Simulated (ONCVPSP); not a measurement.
# LDA (Perdew-Wang 92) ONCV dataset for aluminium (Al), scalar-relativistic all-electron reference.

```
Element                 : Al (Z = 13)
Generator               : ONCVPSP 4.0.1
Type                    : optimised norm-conserving Vanderbilt (ONCV)
Functional              : LDA (Perdew-Wang 92)
Relativity              : scalar-relativistic
Frozen core             : [He]
Valence charge          : 11
Reference configuration : 2s2 2p6 3s2 3p1
Partial waves           : 2s+3s: rc 1.25 bohr, ncon 4, nbas 7, qcut 10.9 1/bohr, 2 projectors; 2p+3p: rc 1.05 bohr, ncon 4, nbas 8, qcut 10.4 1/bohr, 2 projectors; d scattering state at 0.1 Ha: rc 1.00 bohr, ncon 3, nbas 7, qcut 10.9 1/bohr, 2 projectors, debl 2.6 Ha
Local potential         : polynomial inside 0.80 bohr (lpopt 4, dvloc0 0 Ha)
Core correction         : Teter function, fcfact 4.75, rcfact 1.75
```

All-electron outer shells of the reference configuration (LDA (PZ), scalar-relativistic, ld1.x):

```tsv
shell	level (eV)	outermost node (bohr)	outermost maximum (bohr)
1s	-1504.30	–	0.08
2s	-107.50	0.17	0.50
2p	-69.71	–	0.43
3s	-7.84	0.80	2.06
3p	-2.79	0.82	2.64
```

Calculated quality:

```json
{"Cutoffs needed": "70 Ha and 181 Ha (the cutoffs (Ha) at which the residual kinetic energy of the hardest occupied pseudo-wave falls to 1 and 0.1 mHa per electron)", "Ghost test": "no bound ghost flagged; no localised positive-energy state flagged", "Configuration tests": "1 of 4 tests not solved or not reliable", "rms error of d²Exc/dni dnj": "1.93 mHa without and 1.85 mHa with the model core"}
```

Generation and tests took about 2.6 s on one core of a shared server CPU.
